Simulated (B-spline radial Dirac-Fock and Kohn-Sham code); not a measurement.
Calculated with a radial atomic solver, using Dirac-Fock ΔSCF + Breit + QED. No correlation.

Q: An atom or ion in its tabulated ground configuration has these computed binding energies (the last is its least bound level). Which is it?

```
level  binding energy (eV)
   L1              19533.7
   L2              18797.0
   M1               5525.5
   M3               4533.2
   M5               3870.3
   N5               1388.7
 N6,7               1077.2
```

A: Fr²⁹⁺: Z = 87 with 58 electrons, [Kr] 4d10 4f12.
